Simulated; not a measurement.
Series CuX(CO): r2SCAN-D4/def2-TZVP single points on relaxed structures, gas phase. Core potentials for I, no spin–orbit coupling. Binding counts from free atoms in the multiplicity of their measured ground term, without zero-point energy. Names give formal oxidation states. A dash marks a value that wasn't run or was left out as unsound. The structures are stationary points that may keep the symmetry of their start. Remarks come from the PBE and PBE0 runs and from stability tests at other levels; not every state was tested. HOMO above LUMO (over both spins in singlets and doublets, within one spin in higher multiplets; at PBE or PBE0), or a gap under 0.15 eV within one spin, warns that the state may not be the lowest or that an electron is smeared out.

```tsv
species	atoms	state	geometry	HOMO (eV)	LUMO (eV)	gap (eV)	vertical IE (eV)	vertical triplet (eV)	binding per atom (eV)	point group (within 0.1 Å)	remarks
Cu(CO)Br (CuCBrO)	4	singlet	PBE0-D4/def2-SVP	-6.65	-3.36	3.29	9.77	4.05	4.16	C∞v	gap within one spin near zero at PBE or PBE0 (+1 doublet), gap within one spin near zero at PBE or PBE0 (triplet)
Cu(CO)F (CuCOF)	4	singlet	B3LYP-D4/def2-TZVP	-7.12	-3.26	3.86	10.72	4.00	4.41	C∞v	–
Cu(CO)I (CuCIO)	4	singlet	PBE0-D4/def2-SVP	-6.26	-3.35	2.91	9.11	3.80	4.02	C∞v	gap within one spin near zero at PBE or PBE0 (+1 doublet), gap within one spin near zero at PBE or PBE0 (triplet)
Cu(CO)(SH) (CHCuOS)	5	singlet	r2SCAN-D4/def2-SVP	-5.75	-3.28	2.47	8.71	3.37	3.97	Cs	–
Cu(CO)(OH) (CHCuO2)	5	singlet	PBE0-D4/def2-TZVP	-6.07	-2.92	3.15	9.42	3.70	4.23	–	–
Cu(CO)(NH2) (CH2CuNO)	6	singlet	B3LYP-D4/def2-SVP	-4.99	-2.74	2.25	7.96	2.91	3.94	Cs	–
Cu(CO)Me (C2H3CuO)	7	singlet	PBE-D4/def2-SVP	-5.78	-3.04	2.74	8.78	3.21	4.08	–	–
Cu(CO)(OMe) (C2H3CuO2)	8	singlet	PBE-D4/def2-SVP	-5.65	-3.00	2.65	8.61	3.28	4.17	–	–
Cu(CO)(SMe) (C2H3CuOS)	8	singlet	r2SCAN-D4/def2-SVP	-5.25	-3.17	2.09	8.02	2.84	4.04	Cs	–
Cu(CO)(vinyl) (C3H3CuO)	8	singlet	r2SCAN-D4/def2-SVP	-5.86	-3.09	2.77	8.72	–	4.37	Cs	–
```

Problem. Estimate the rows for Cu(CO)Cl (CuCClO) (singlet, r2SCAN-D4/def2-TZVP geometry); Cu(CO)H (CHCuO) (singlet, PBE0-D4/def2-TZVP geometry); Cu(CO)(CN) (CuC2NO) (singlet, PBE0-D4/def2-SVP geometry); Cu(CO)(SiH3) (CH3CuOSi) (singlet, B3LYP-D4/def2-SVP geometry).

Solution. 
| species | atoms | state | geometry | HOMO (eV) | LUMO (eV) | gap (eV) | vertical IE (eV) | vertical triplet (eV) | binding per atom (eV) | point group (within 0.1 Å) | remarks |
| --- | --- | --- | --- | --- | --- | --- | --- | --- | --- | --- | --- |
| Cu(CO)Cl (CuCClO) | 4 | singlet | r2SCAN-D4/def2-TZVP | -7.00 | -3.35 | 3.65 | 10.26 | 4.16 | 4.26 | C∞v | gap within one spin near zero at PBE or PBE0 (+1 doublet) |
| Cu(CO)H (CHCuO) | 4 | singlet | PBE0-D4/def2-TZVP | -6.13 | -3.08 | 3.05 | 9.39 | 3.40 | 3.87 | C∞v | – |
| Cu(CO)(CN) (CuC2NO) | 5 | singlet | PBE0-D4/def2-SVP | -7.38 | -3.86 | 3.52 | 10.48 | 3.85 | 5.00 | C∞v | – |
| Cu(CO)(SiH3) (CH3CuOSi) | 7 | singlet | B3LYP-D4/def2-SVP | -6.01 | -3.36 | 2.66 | 8.74 | 3.07 | 3.57 | C3v | – |

The gap (eV) runs from 2.09 (Cu(CO)(SMe)) to 3.86 (Cu(CO)F). The vertical IE (eV) runs from 7.96 (Cu(CO)(NH2)) to 10.72 (Cu(CO)F). The vertical triplet (eV) runs from 2.84 (Cu(CO)(SMe)) to 4.16 (Cu(CO)Cl).

Run times: 69 of the runs behind this (inputs of 4 to 8 atoms) took 0.8 to 68 s of wall time each (median 5 s), on 4 threads of various AMD EPYC, Arm Neoverse and Intel Xeon processors. Of these: PBE0-D4/def2-TZVP single point (14 runs, 4 to 8 atoms), 0.8 to 3.3 s each; B3LYP-D4/def2-TZVP relaxation (4 atoms), 6 s; PBE0-D4/def2-SVP relaxation (3 runs, 4 to 5 atoms), 5 to 9 s each; PBE-D4/def2-SVP relaxation (2 runs, 7 to 8 atoms), 4.9 to 16 s each; r2SCAN-D4/def2-SVP relaxation (3 runs, 5 to 8 atoms), 4.3 to 19 s each; B3LYP-D4/def2-SVP relaxation (2 runs, 6 to 7 atoms), 12 to 17 s each. Launch command: `dft run in.yaml --threads 4 --pin off --events-out ev --progress --plain --max-ram 3916MiB`. Each time covers all that its run computed. The hosts were shared with other jobs. The program was a development build.
